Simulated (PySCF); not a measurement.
Changes within a family of molecules, several properties at once.

PySCF, PBE0/def2-SVPD, density fitting, gas phase; each molecule at its own PBE0-D3(BJ)/def2-SVP geometry, one conformer. Singlet excitations by full TDDFT with frozen cores, triplets by Tamm–Dancoff TDDFT and ionisation energies by ΔSCF, from the lowest of the holes tried. 

Torsions of the conformers computed, which needn't be the lowest (atom-mapped SMILES):
- `[CH2:1]=[N:2][c:3]1[cH:4][cH:5][cH:6][cH:7][n:8]1`: C1–N2–C3–C4 -168°
- `[SiH3:1][S:2][c:3]1[cH:4][cH:5][cH:6][cH:7][n:8]1`: Si1–S2–C3–C4 179°
- `[O:1]=[CH:2][O:3][c:4]1[cH:5][cH:6][cH:7][cH:8][n:9]1`: O1–C2–O3–C4 0°, C2–O3–C4–C5 4°
- `[SiH3:1][O:2][c:3]1[cH:4][cH:5][cH:6][cH:7][n:8]1`: Si1–O2–C3–C4 180°
- `[CH3:1][C:2]([CH3:3])([CH3:4])[c:5]1[cH:6][cH:7][cH:8][cH:9][n:10]1`: C1–C2–C5–C6 60°
- `[GeH3:1][O:2][c:3]1[cH:4][cH:5][cH:6][cH:7][n:8]1`: Ge1–O2–C3–C4 180°
- `[F:1][C:2]([F:3])([F:4])[c:5]1[cH:6][cH:7][cH:8][cH:9][n:10]1`: F1–C2–C5–C6 -120°
- `[cH:1]1[cH:2][cH:3][c:4]([CH:5]2[CH2:6][CH2:7][CH2:8]2)[n:9][cH:10]1`: C3–C4–C5–C6 -127°
- `[CH3:1]/[N:2]=[CH:3]/[c:4]1[cH:5][cH:6][cH:7][cH:8][n:9]1`: N2–C3–C4–C5 0°
- `[SiH3:1][CH2:2][c:3]1[cH:4][cH:5][cH:6][cH:7][n:8]1`: Si1–C2–C3–C4 89°
- `[CH3:1][CH2:2][CH2:3][c:4]1[cH:5][cH:6][cH:7][cH:8][n:9]1`: C1–C2–C3–C4 -62°, C2–C3–C4–C5 -83°
- `[CH2:1]=[C:2]([CH3:3])[c:4]1[cH:5][cH:6][cH:7][cH:8][n:9]1`: C1–C2–C4–C5 5°
- `[CH3:1][O:2][CH2:3][c:4]1[cH:5][cH:6][cH:7][cH:8][n:9]1`: C1–O2–C3–C4 -77°, O2–C3–C4–C5 -25°
- `[F:1][CH:2]([F:3])[O:4][c:5]1[cH:6][cH:7][cH:8][cH:9][n:10]1`: F1–C2–O4–C5 88°, C2–O4–C5–C6 -178°

Reference: `C=Nc1ccccn1`, with HOMO energy -7.24 eV, LUMO energy -1.68 eV, lowest singlet excitation 4.19 eV, lowest triplet excitation 3.36 eV, mean polarisability 86.0 au, dipole moment 1.49 D and vertical ionisation energy 9.05 eV.

Changes against it:

```tsv
molecule	Δ HOMO energy (eV)	Δ LUMO energy (eV)	Δ lowest singlet excitation (eV)	Δ lowest triplet excitation (eV)	Δ mean polarisability (au)	Δ dipole moment (D)	Δ vertical ionisation energy (eV)
CC(C)(C)c1ccccn1	+0.03	+0.98	+0.65	+0.78	+25.8	+0.30	-0.05
[GeH3][O]c1ccccn1	+0.39	+0.85	+0.88	+0.52	+12.6	-0.48	-0.42
FC(F)(F)c1ccccn1	-0.86	+0.14	+0.64	+0.77	-10.4	+2.81	+1.02
c1ccc(C2CCC2)nc1	-0.03	+0.85	+0.61	+0.78	+23.0	+0.28	-0.08
C/N=C/c1ccccn1	-0.06	+0.08	+0.02	+0.05	+16.0	-0.47	-0.05
[SiH3]Cc1ccccn1	+0.04	+0.82	+0.68	+0.74	+18.5	+0.44	-0.11
CCCc1ccccn1	-0.03	+0.92	+0.64	+0.79	+13.6	+0.36	+0.06
C=C(C)c1ccccn1	+0.47	+0.38	+0.33	-0.19	+17.4	+0.22	-0.59
CC#Cc1ccccn1	+0.39	+0.47	+0.45	+0.12	+20.3	+0.39	-0.49
COCc1ccccn1	-0.10	+0.80	+0.67	+0.81	+5.8	+0.35	+0.06
FC(F)Oc1ccccn1	-0.26	+0.45	+1.06	+0.68	-4.7	+2.21	+0.33
```

Rows whose labels were lost:

```tsv
row	Δ HOMO energy (eV)	Δ LUMO energy (eV)	Δ lowest singlet excitation (eV)	Δ lowest triplet excitation (eV)	Δ mean polarisability (au)	Δ dipole moment (D)	Δ vertical ionisation energy (eV)
P	-0.41	+0.44	+0.98	+0.77	-3.7	+0.30	+0.46
Q	+0.50	+0.49	+0.39	+0.46	+28.9	+1.33	-0.60
R	+0.15	+0.70	+0.96	+0.60	+8.5	+0.33	-0.15
```

Which row belongs to which of `[SiH3]Sc1ccccn1`, `O=COc1ccccn1` and `[SiH3]Oc1ccccn1`?

P = `O=COc1ccccn1`, Q = `[SiH3]Sc1ccccn1` and R = `[SiH3]Oc1ccccn1`. P and Q are told apart most clearly by the mean polarisability (-3.7 against +28.9 au); P and R are told apart most clearly by the mean polarisability (-3.7 against +8.5 au); Q and R are told apart most clearly by the mean polarisability (+28.9 against +8.5 au).

Fit a straight line for the change of the vertical ionisation energy against that of the dipole moment over the labelled rows, and test it on P, Q and R.

Over the 11 labelled rows the slope is 0.353 eV/D, the intercept -0.23 eV, r = 0.82 and the standard error 0.27 eV. P: predicted -0.13, computed +0.46 eV; Q: predicted +0.23, computed -0.60 eV; R: predicted -0.12, computed -0.15 eV. The mean miss is 0.49 eV, against 0.39 eV for guessing the labelled rows' mean: the line is of no use for them.

Run times: 15 timed runs behind this (TDDFT PBE0/def2-SVPD; inputs of 14 to 23 atoms) needed 94 s to 8.2 min of wall time each (median 5.1 min), on one thread of Arm Neoverse V2 (where recorded). Some hosts were shared with other jobs, which can slow a run.
